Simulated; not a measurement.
Reactions of CH4AlBr (`[CH3][AlH][Br]`).

Isolated molecules relaxed with PBE0-D4/def2-TZVP; ΔE leaves out vibrations. CCSD(T)/CBS adds triple-zeta CCSD(T) − MP2 to the extrapolated MP2 energy (def2 sets, frozen cores). This one scheme is used for every species, atoms too. DFT in def2-TZVPP. B3LYP here is the variant with VWN-RPA as its local correlation; programs differ in this. No spin–orbit coupling; open shells (•) take unrestricted orbitals. Spin–orbit coupling would lower the free atoms: a little for Al, C; clearly for Br. def2 core potentials past Kr. For Br, Ge, I outer-core shells are correlated without core-valence functions, so the limit isn't a true one: a few kJ/mol of doubt a bond, and 10 to 20 or more in all where bonds break to atoms. Scalar relativity is left out up to krypton. One conformer a species, not always the lowest.

```json
{"reaction": "`[CH3][AlH][Br]` → `[AlH2][Br]` + `[CH2]` (triplet)", "CCSD(T)/CBS(def2) (eV)": "5.02"}
{"reaction": "`[CH3][AlH][Br]` + NH₃ → `[NH2][AlH][Br]` + CH₄", "CCSD(T)/CBS(def2) (eV)": "?"}
{"reaction": "`[CH3][AlH][Br]` → Al• + Br• + C• + 4 H•", "CCSD(T)/CBS(def2) (eV)": "23.55"}
{"reaction": "`[CH3][AlH][Br]` + H₂ → `[AlH2][Br]` + CH₄", "CCSD(T)/CBS(def2) (eV)": "?"}
{"reaction": "`[CH3][AlH][Br]` + CH₃SH → `[CH3][AlH][S]C` + HBr", "CCSD(T)/CBS(def2) (eV)": "0.61"}
{"reaction": "`[CH3][AlH][Br]` + `[SH][GeH3]` → `[CH3][AlH][S][GeH3]` + HBr", "CCSD(T)/CBS(def2) (eV)": "0.44"}
{"reaction": "`[CH3][AlH][Br]` + HBr → `[Br][AlH][Br]` + CH₄", "CCSD(T)/CBS(def2) (eV)": "-1.72"}
{"reaction": "`[CH3][AlH][Br]` + silanol → `[SiH3][O][AlH][Br]` + CH₄", "CCSD(T)/CBS(def2) (eV)": "?"}
{"reaction": "`[CH3][AlH][Br]` + HI → `[CH3][AlH][I]` + HBr", "CCSD(T)/CBS(def2) (eV)": "0.09"}
{"reaction": "`[CH3][AlH][Br]` → `[AlH][Br]`• + `[CH3]`•", "CCSD(T)/CBS(def2) (eV)": "3.75"}
```

**Question.** Fill in the missing values. (An estimate is asked.)

**Answer.** Computed: `[CH3][AlH][Br]` + NH₃ → `[NH2][AlH][Br]` + CH₄: -1.03 eV; `[CH3][AlH][Br]` + H₂ → `[AlH2][Br]` + CH₄: -0.19 eV; `[CH3][AlH][Br]` + silanol → `[SiH3][O][AlH][Br]` + CH₄: -1.73 eV.

Largest T1 diagnostic: 0.018, for Al•.

Wall-clock times of runs on species here (2 to 11 atoms): PBE0-D4/def2-TZVPP single point (19 runs), 0.05 to 3.9 s each on 2 to 4 threads; CCSD(T)/def2-TZVPP single point (19 runs), 0.1 s to 3 min each on 2 to 4 threads, plus one NVIDIA H100 GPU for one of the runs; PBE0-D4/def2-TZVP relaxation (19 runs), 0.15 s to 2.1 min each on 2 to 4 threads; PBE0-D4/def2-TZVP vibrational analysis (19 runs), 0.15 s to 4.1 min each on 2 to 4 threads. They ran on various AMD EPYC, Arm Neoverse and Intel Xeon processors (where recorded). Some hosts and some GPUs were shared, and the program was a development build.
